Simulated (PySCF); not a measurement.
**Basis-set dependence of population analyses: `CC(C)(C)S(=O)(=O)O`**

Compound: C4H10O3S.
Structure used (PBE0-D3(BJ)/def2-SVP), in Å, numbered top down from 1:
```
atom  x, y, z in Å
C1    -0.029    0.487    1.206
C2    -0.284    0.165   -0.260
C3    -1.627   -0.535   -0.459
C4    -0.148    1.388   -1.157
S5     0.959   -1.057   -0.791
O6     0.996   -2.161    0.160
O7     0.809   -1.290   -2.212
O8     2.353   -0.231   -0.586
H9    -0.795    1.195    1.556
H10   -0.081   -0.419    1.825
H11    0.955    0.958    1.344
H12   -2.435    0.147   -0.153
H13   -1.778   -0.806   -1.513
H14   -1.693   -1.448    0.151
H15   -0.918    2.123   -0.879
H16    0.839    1.859   -1.044
H17   -0.287    1.118   -2.213
H18    2.819   -0.664    0.146
```

PBE0 throughout (PySCF), one geometry, spherical d and f functions. One conformer (not necessarily the lowest) at the PBE0-D3(BJ)/def2-SVP geometry, without solvent, vibrations or thermal averaging. Atoms taken as equivalent share a column and are averaged.

Mulliken charges (e):

```csv
basis,functions,C1/C3/C4,C2,S5,O6/O7,O8,H9 (×9),H18
STO-3G,54,-0.245,-0.077,+1.141,-0.470,-0.381,+0.088,+0.197
pcSseg-0,96,-0.499,-0.934,+1.865,-0.728,-0.711,+0.259,+0.403
6-31G,96,-0.472,-0.366,+1.379,-0.589,-0.676,+0.203,+0.430
6-31G*,136,-0.540,-0.209,+1.337,-0.544,-0.697,+0.202,+0.461
cc-pVDZ,166,+0.001,-0.534,+1.008,-0.440,-0.325,+0.060,+0.192
def2-SVP,166,+0.015,-0.521,+0.944,-0.449,-0.344,+0.063,+0.212
pcSseg-1,193,-0.173,-0.726,+1.264,-0.526,-0.463,+0.137,+0.268
aug-cc-pVDZ,278,+1.182,-2.928,+2.260,-0.885,-0.655,-0.068,+0.158
"6-311+G(2d,p)",284,-0.652,+0.394,+1.170,-0.521,-0.450,+0.177,+0.294
def2-TZVP,314,-0.407,+0.032,+0.803,-0.428,-0.413,+0.145,+0.349
```

IAO charges (e):

| basis | functions | C1/C3/C4 | C2 | S5 | O6/O7 | O8 | H9 (×9) | H18 |
| --- | --- | --- | --- | --- | --- | --- | --- | --- |
| STO-3G | 54 | -0.398 | -0.146 | +1.511 | -0.593 | -0.488 | +0.140 | +0.244 |
| pcSseg-0 | 96 | -0.426 | -0.138 | +1.848 | -0.778 | -0.676 | +0.159 | +0.367 |
| 6-31G | 96 | -0.445 | -0.091 | +1.807 | -0.777 | -0.682 | +0.164 | +0.378 |
| 6-31G* | 136 | -0.423 | -0.122 | +2.087 | -0.860 | -0.723 | +0.152 | +0.380 |
| cc-pVDZ | 166 | -0.424 | -0.113 | +2.068 | -0.850 | -0.721 | +0.151 | +0.380 |
| def2-SVP | 166 | -0.413 | -0.118 | +2.082 | -0.857 | -0.721 | +0.148 | +0.378 |
| pcSseg-1 | 193 | -0.421 | -0.123 | +2.090 | -0.861 | -0.726 | +0.151 | +0.382 |
| aug-cc-pVDZ | 278 | -0.434 | -0.110 | +2.088 | -0.865 | -0.735 | +0.155 | +0.391 |
| 6-311+G(2d,p) | 284 | -0.435 | -0.121 | +2.133 | -0.879 | -0.742 | +0.156 | +0.393 |
| def2-TZVP | 314 | -0.435 | -0.128 | +2.167 | -0.888 | -0.747 | +0.155 | +0.391 |

Some averages cover members that differ in this geometry, most widely: C1/C3/C4, Mulliken in 6-311+G(2d,p) -0.688 to -0.603; H9 (×9), Mulliken in aug-cc-pVDZ -0.095 to -0.050; O6/O7, Mulliken in 6-31G -0.609 to -0.569; O6/O7, Mulliken in 6-31G* -0.564 to -0.524 e.

Q: Which scheme is steadiest as the basis changes?

A: Largest range over the bases for any column: IAO 0.66 e, Mulliken 3.32 e. IAO charges move least and Mulliken charges most, counted in e. Without the minimal STO-3G basis the ranges are IAO 0.36, Mulliken 3.32 e.

Q: How much do the charges still move between the two largest bases, 6-311+G(2d,p) and def2-TZVP?

A: At most, over all atoms: Mulliken 0.367 e, IAO 0.033 e.

Q: What do the same runs give for the total energy, the frontier levels and the dipole moment?

A: 
```csv
basis,energy (Eh),HOMO (eV),LUMO (eV),μ (D)
STO-3G,-772.0346,-3.45,5.06,2.79
pcSseg-0,-780.1707,-8.72,0.55,4.49
6-31G,-781.3367,-8.60,0.39,4.98
6-31G*,-781.6739,-8.56,1.29,3.98
cc-pVDZ,-781.7068,-8.46,1.01,3.78
def2-SVP,-781.2834,-8.62,1.01,3.86
pcSseg-1,-781.6399,-8.77,0.65,4.02
aug-cc-pVDZ,-781.7524,-8.73,-0.37,4.05
"6-311+G(2d,p)",-781.8598,-8.84,-0.10,4.04
def2-TZVP,-781.9178,-8.80,0.47,3.92
```

The dipole is fixed by the density alone, so its range of 2.19 D shows that the density itself changes with the basis, not only its division among atoms.

Cost: 10 timed runs behind this (inputs of 18 atoms) took 5.3 to 56 s of wall time each (median 20 s), on one thread (processor not recorded). For example: PBE0/STO-3G NMR shielding, 5.3 s; PBE0/6-31G NMR shielding, 11 s; PBE0/def2-SVP NMR shielding, 19 s; PBE0/cc-pVDZ NMR shielding, 21 s; PBE0/aug-cc-pVDZ NMR shielding, 46 s; PBE0/def2-TZVP NMR shielding, 56 s. This isn't a like-for-like benchmark.
